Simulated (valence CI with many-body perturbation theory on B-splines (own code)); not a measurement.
**Missing levels of Rf71+**

Level of theory: valence CI with perturbative core correlation (CI+MBPT): five valence electrons over a frozen Dirac-Fock core [Ar] 3d10, radial functions for each j: 9 s, 9 p, 8 d, 6 f, 3 g, 1 h, with the one-electron correlation potential Σ1, the two-electron term Σ2, the three-electron term Σ3, Breit, model QED; selected CI, second order for the rest (own B-spline code, finite nucleus).

No measured spectrum was set against this ion. As an estimate, large intervals hold to a few tenths of a per cent, small ones and those within an open d or f shell to about a per cent. Among the levels kept, up to 550 cm⁻¹ of a level comes from second order outside the variational space, and about a tenth of that is noise between levels of different J, which matters for small intervals.

```tsv
Level	E (eV)
(4s^2 4p1/2^2 4p3/2) J=3/2	0.00
(4s^2 4p1/2^2 4d3/2) J=3/2	?
(4s^2 4p1/2^2 4d5/2) J=5/2	396.78
(4s^2 4p1/2 4p3/2^2) J=3/2	?
(4s^2 4p1/2 4p3/2^2) J=5/2	612.03
(4s^2 4p1/2 4p3/2^2) J=1/2	623.60
(4s^2 4p1/2^2 4f5/2) J=5/2	?
(4s^2 4p1/2^2 4f7/2) J=7/2	725.11
(4s 4p1/2^2 4p3/2^2) J=5/2	792.28
(4s 4p1/2^2 4p3/2^2) J=1/2	?
(4s 4p1/2^2 4p3/2^2) J=3/2	818.89
(4s^2 4p1/2 4p3/2 4d3/2) J=5/2 [a]	868.53
(4s^2 4p1/2 4p3/2 4d3/2) J=3/2 [a]	870.20
(4s^2 4p1/2 4p3/2 4d3/2) J=1/2 [a]	870.21
(4s^2 4p1/2 4p3/2 4d3/2) J=7/2	?
(4s^2 4p1/2 4p3/2 4d3/2) J=5/2 [b]	901.74
(4s^2 4p1/2 4p3/2 4d3/2) J=3/2 [b]	905.85
(4s^2 4p1/2 4p3/2 4d3/2) J=1/2 [b]	906.92
(4s^2 4p1/2 4p3/2 4d5/2) J=7/2 [a]	?
(4s^2 4p1/2 4p3/2 4d5/2) J=9/2	995.57
```

Levels are named by their leading jj configuration (3d3/2^4 stands for four electrons in 3d with j = 3/2), which in mixed levels can hold well under half, so a name can repeat and another be missing. Letters in brackets count levels of one name in rising energy.

(1) The levels stand in rising order. What does the calculation give for the missing energies?

Results:

(1) (4s^2 4p1/2^2 4d3/2) J=3/2 266.58; (4s^2 4p1/2 4p3/2^2) J=3/2 604.10; (4s^2 4p1/2^2 4f5/2) J=5/2 684.36; (4s 4p1/2^2 4p3/2^2) J=1/2 817.19; (4s^2 4p1/2 4p3/2 4d3/2) J=7/2 877.49; (4s^2 4p1/2 4p3/2 4d5/2) J=7/2 [a] 985.98.

Cost: the run behind this needed 4.1 min of wall time on one thread of Arm Neoverse V1. The host was shared with other jobs.
